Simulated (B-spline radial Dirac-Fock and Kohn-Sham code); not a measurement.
## Binding energies of U⁶⁸⁺

System: U⁶⁸⁺ in the configuration [Ar] 3d6; nuclear rms radius 5.8571 fm (A = 238).

Calculated with an atomic code on a B-spline grid, using Dirac-Fock energy differences between relaxed states, corrected for Breit and QED terms. Electron correlation is not included. Energies are counted from the vacuum level.

All terms are in eV, carry their sign (relaxation lowers the binding energy) and add up to the binding energy; ⟨r⟩ is the mean radius of the orbital in the initial state.

```
  subshell  −ε (Koopmans)  relaxation    Breit  self-energy  vacuum polarisation  binding energy  ⟨r⟩ (bohr)
    K (1s)       121466.2      -51.17  -478.92      -341.82                85.24        120679.5       0.014
   L1 (2s)        26818.5      -15.84   -60.45       -56.61                13.58         26699.1       0.056
L2 (2p1/2)        26044.2      -20.17   -98.33        -5.27                 1.63         25922.0       0.046
L3 (2p3/2)        22174.3      -15.72   -52.29        -5.52                -0.35         22100.5       0.056
   M1 (3s)        10054.9       -2.32   -14.13       -14.45                 3.43         10027.5       0.142
M2 (3p1/2)         9723.9       -2.94   -22.87        -1.90                 0.49          9696.7       0.133
M3 (3p3/2)         8746.9       -2.14   -11.95        -1.79                -0.09          8730.9       0.149
 M4,5 (3d)         8178.8       -2.98    -8.10         0.31                -0.10          8167.9       0.132
```

For the deepest level, K (1s), the Breit terms make up -0.397 % of the binding energy, QED -0.213 % and orbital relaxation -0.042 %.

Going to the tabulated ground configuration of the next ion removes an electron from M4,5 (3d), computed at 8167.9 eV. NIST lists 8090 ± 50 eV as the ionisation energy of this species (theoretical), -77.94 eV from the computed value. Where a p, d or f shell is open in either ion the computed value averages over both j values and all terms, while the table refers to the lowest levels; that difference holds spin-orbit splitting (largest in heavy or highly charged ions), term energies where several electrons share open shells, and correlation, and it can reach 10 % or more.
